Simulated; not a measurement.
Sn2+, configuration [Kr] 4d9.75 5s2 4f0.25 (fractional occupations, a model configuration).

Method: scalar-relativistic Kohn-Sham, revPBE, spin-polarised, spherical densities, finite nucleus; open shells are filled with parallel spins first (spin-orbit coupling, left out, can overturn this in heavy ions); Fermi nuclear charge, rms radius 4.6519 fm; computed with a radial shooting solver on a logarithmic mesh with Libxc functionals.

Energy parts (eV):
| part | energy |
|---|---|
| total | -168061.699 |
| kinetic | 175463.717 |
| electron-nucleus | -405411.127 |
| Hartree | 66359.526 |
| exchange-correlation | -4473.814 |

Orbitals (lengths in bohr, moments of r in powers of bohr):
orbital  occ.  eigenvalue (eV)      <r^4>     <r^2>
1s up       1        -29034.63  3.406e-06  0.001143
1s down     1        -29034.63  3.406e-06  0.001143
2s up       1        -4401.155  0.0005924   0.01857
2s down     1        -4401.089  0.0005924   0.01857
2p up       3        -3952.864  0.0004262   0.01466
2p down     3        -3952.815  0.0004262   0.01466
3s up       1        -866.2278    0.02643    0.1316
3s down     1        -866.1979    0.02642    0.1316
3p up       3        -719.7349    0.02798    0.1323
3p down     3        -719.7000    0.02797    0.1323
3d up       5        -494.3488    0.02547    0.1174
3d down     5        -494.2923    0.02546    0.1174
4s up       1        -154.6662     0.8508    0.7564
4s down     1        -154.4438     0.8509    0.7564
4p up       3        -110.3630      1.232    0.8922
4p down     3        -110.1390      1.232    0.8923
4d up       5         -46.1632      3.428     1.382
4d down  4.75         -45.9512      3.440     1.383
4f up    0.25          -5.2455       3055     43.80
5s up       1         -27.6844      42.96     5.349
5s down     1         -27.5629      42.83     5.344

The highest occupied level is 4f up at -5.245 eV. The density falls to 0.001 e/bohr^3 at r = 3.72 bohr. Spin moment in Bohr magnetons: 0.5. The electron density at the nucleus is 1.967e+05 e/bohr^3 (large components only). Summed over all electrons, <r^2> = 44.35 bohr^2, which gives a Langevin (diamagnetic) susceptibility term of -35.1 x 10^-6 cm^3/mol. The spin density at the nucleus is -0.2095 e/bohr^3 (1s -0.0083, 2s -0.1561, 3s 0.0440, 4s -0.1017, 5s 0.0126).

The run behind this took 0.27 s of wall time on one thread (processor not recorded).
